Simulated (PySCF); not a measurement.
Cartesian coordinates in Å; atom numbers follow the order of the lines, from 1:
```xyz
13

B     0.652    0.894   -1.644
Te    0.539    0.754    0.615
C     0.974   -1.329    0.838
C    -1.576    0.504    0.817
H     0.421   -1.874    0.063
H     0.696   -1.668    1.844
H     2.054   -1.458    0.682
H    -1.907   -0.202    0.044
H    -1.821    0.141    1.824
H    -2.041    1.484    0.647
H     1.852    0.811   -1.854
H     0.178    1.998   -1.861
H    -0.020   -0.056   -2.016
```

- NMR shieldings at KT2/pcSseg-1 (def2-TZVP on Te)/GIAO
- PBE0-D3(BJ)/def2-SVP geometry
- run in PySCF 2.14
- fast rotation and ring inversion assumed for equivalent nuclei, scalar relativity only through the core potential, one conformer, in vacuum

Shifts are taken against calculated references (same method and geometry level): ¹³C, ¹H vs TMS; ¹¹B vs BF3·OEt2.

```tsv
atoms	nucleus	count	δ (ppm)
B1	¹¹B	1	-30.1
H11/H12/H13	¹H	3	?
H5/H6/H7/H8/H9/H10	¹H	6	?
C3/C4	¹³C	2	15.1
```

Estimate the values marked ?.

Answers


- H11/H12/H13: 1.84 ppm, hydrogen on a boron bonded to Te
- H5/H6/H7/H8/H9/H10: 1.52 ppm, hydrogen on a carbon bonded to Te

Te is described by an effective core potential, so it has no shielding of its own here; spin–orbit effects on the atoms bonded to it, which can be large, are absent, and the values of these neighbours are rough. Hydrogens on boron are broadened and split by ¹¹B (spin 3/2, 80 %) and 10B (spin 3). Shifts are as computed, not scaled to solution data. Of 1211 compounds with measured shifts, 218 miss one by over three times the rms of a fit or turn the order of signals round; such compounds aren't used in these exercises.

The KT2/pcSseg-1 Te:def2-TZVP NMR shielding run behind this (13 atoms in its input) took 17 s of wall time on one thread (processor not recorded).
